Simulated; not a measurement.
C2H4F2GaNO (SMILES CC#N.[OH][Ga]([F])[F]), singlet, geometry from GFN2-xTB (such geometries of metal compounds can be far from the true shape), with bond 2-1 at 1.8 times its length; CASSCF(4,3)/STO-3G run with an electronic-structure code.

Here is a job for the program.
Input:
```yaml
crystal:
  periodic: [false, false, false]
  atoms:
    - {symbol: Ga, position_ang: [0.31068880, 0.76449349, -0.14519736]}
    - {symbol: F, position_ang: [3.22608852, -0.22139653, -0.78533044]}
    - {symbol: F, position_ang: [-0.07612617, 0.96369449, 1.53898473]}
    - {symbol: O, position_ang: [-0.50664719, 1.75468477, -1.30069352]}
    - {symbol: H, position_ang: [-0.02049062, 2.03693383, -2.07377734]}
    - {symbol: C, position_ang: [-1.37555006, -3.28556432, 0.80331208]}
    - {symbol: C, position_ang: [-0.92507874, -2.05948890, 0.24950543]}
    - {symbol: N, position_ang: [-0.56785678, -1.07644873, -0.21820675]}
    - {symbol: H, position_ang: [-1.92352025, -3.07980596, 1.72347822]}
    - {symbol: H, position_ang: [-0.51495228, -3.91612460, 1.02854524]}
    - {symbol: H, position_ang: [-2.02850420, -3.79656118, 0.09554147]}
basis:
  gaussian:
    orbitals: STO-3G
hamiltonian:
  xc: hf
magnetization: {spin_polarized: false}
correlation: {active_space: {window: {electrons: 4, orbitals: 3}}}
```

Predict the main parts of the log of this run.


```
Functional definition: HF
659 factors; integrals over basis functions are off by at most 7.6e-5 eV
mean field evaluation 1: about -62615.7905 eV, gradient 3.8e1 eV
mean field evaluation 2: about -62615.9204 eV, gradient 3.8e1 eV
mean field evaluation 4: about -62622.3681 eV, gradient 2.2e1 eV
mean field evaluation 8: about -62625.1888 eV, gradient 5.4e-1 eV
mean field evaluation 16: about -62621.3240 eV, gradient 4.8e0 eV
mean field -62625.18641287 eV, -2301.4331517969 hartree, gradient 5.1e-6 eV, S^2 0.000000; 1 other end points of the search recorded, 0 dependent functions left out
reference -62625.18641287 eV, -2301.4331517969 hartree; 40, 40 occupied and 12, 12 virtual orbitals, 659 factors
state -62631.75525162 eV, -2301.6745521687 hartree
Total energy: -62631.75525162 eV, -2301.6745521687 hartree
```
